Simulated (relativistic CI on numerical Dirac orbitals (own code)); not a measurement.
# Inner-shell lines of Lr⁸⁷⁺

Computed by Dirac-Coulomb-Breit CI, orbitals from a KLI potential per configuration, model QED (radiative potential, 1s self-energy scaled to tabulated hydrogen-like ionisation energies), unscaled Slater integrals (own radial code, finite nucleus).

Configurations in the expansion (outside the closed core 1s2 2s2): 2p6 3s2 3p4, 2p5 3s2 3p4 3d, 2p5 3s2 3p4 4s, 2p5 3s2 3p4 4d, 2p5 3s 3p5 3d, 2p5 3s 3p5 4d, 2p5 3s 3p5 4s. Levels of other configurations are missing.

The table holds the strongest lines. The upper levels have an inner-shell vacancy. Auger decay, open to those above the ionisation limit, is not computed, and radiative decays to configurations outside the model are missing too. Absolute energies can be off by a few tenths of a per cent, so close lines can change order. LS names give the leading component, which can be well under half, for lower levels too. Brackets number the levels in order of energy.

| E (eV) | Upper | Lower | A (s⁻¹) | gA (s⁻¹) |
| --- | --- | --- | --- | --- |
| 18360.4 | 2p5 3s2 3p4 3d 3D°_3 [32] | 2p6 3s2 3p4 3P_2 [1] | 3.55e+15 | 2.49e+16 |
| 18387.6 | 2p5 3s2 3p4 3d 1F°_3 [110] | 2p6 3s2 3p4 1D_2 [4] | 5.35e+15 | 3.74e+16 |
| 18390.4 | 2p5 3s2 3p4 3d 3D°_3 [38] | 2p6 3s2 3p4 3P_2 [1] | 3.40e+15 | 2.38e+16 |
| 18391.0 | 2p5 3s2 3p4 3d 3P°_2 [107] | 2p6 3s2 3p4 3P_1 [3] | 6.67e+15 | 3.33e+16 |
| 18396.2 | 2p5 3s2 3p4 3d 1P°_1 [43] | 2p6 3s2 3p4 1S_0 [2] | 9.43e+15 | 2.83e+16 |
| 18404.6 | 2p5 3s2 3p4 3d 3P°_2 [40] | 2p6 3s2 3p4 3P_2 [1] | 8.88e+15 | 4.44e+16 |
| 18409.6 | 2p5 3s2 3p4 3d 3S°_1 [41] | 2p6 3s2 3p4 3P_2 [1] | 9.06e+15 | 2.72e+16 |
| 18410.8 | 2p5 3s2 3p4 3d 1D°_2 [115] | 2p6 3s2 3p4 1D_2 [4] | 6.31e+15 | 3.16e+16 |
| 18414.9 | 2p5 3s2 3p4 3d 3S°_1 [114] | 2p6 3s2 3p4 3P_1 [3] | 8.82e+15 | 2.64e+16 |
| 18424.9 | 2p5 3s2 3p4 3d 3P°_1 [119] | 2p6 3s2 3p4 1D_2 [4] | 5.68e+15 | 1.70e+16 |
| 18427.0 | 2p5 3s2 3p4 3d 3D°_1 [175] | 2p6 3s2 3p4 3P_0 [5] | 1.04e+16 | 3.12e+16 |
| 18437.9 | 2p5 3s2 3p4 3d 3F°_3 [123] | 2p6 3s2 3p4 1D_2 [4] | 4.08e+15 | 2.85e+16 |
| 18441.3 | 2p5 3s2 3p4 3d 3D°_3 [44] | 2p6 3s2 3p4 3P_2 [1] | 2.38e+15 | 1.67e+16 |
| 24860.5 | 2p5 3s2 3p4 3d 3P°_2 [262] | 2p6 3s2 3p4 3P_2 [1] | 5.90e+15 | 2.95e+16 |
| 24860.8 | 2p5 3s2 3p4 3d 3P°_1 [263] | 2p6 3s2 3p4 3P_2 [1] | 6.66e+15 | 2.00e+16 |
| 24861.6 | 2p5 3s2 3p4 3d 3G°_3 [409] | 2p6 3s2 3p4 1D_2 [4] | 5.59e+15 | 3.91e+16 |
| 24865.7 | 2p5 3s2 3p4 3d 3D°_3 [264] | 2p6 3s2 3p4 3P_2 [1] | 7.22e+15 | 5.05e+16 |
| 24866.6 | 2p5 3s2 3p4 3d 3D°_1 [269] | 2p6 3s2 3p4 1S_0 [2] | 6.82e+15 | 2.05e+16 |
| 24869.4 | 2p5 3s2 3p4 3d 3D°_2 [408] | 2p6 3s2 3p4 3P_1 [3] | 4.31e+15 | 2.16e+16 |
| 24893.3 | 2p5 3s2 3p4 3d 3P°_2 [411] | 2p6 3s2 3p4 1D_2 [4] | 4.72e+15 | 2.36e+16 |

The calculation behind this took 4.1 s of wall time on one thread (processor not recorded).
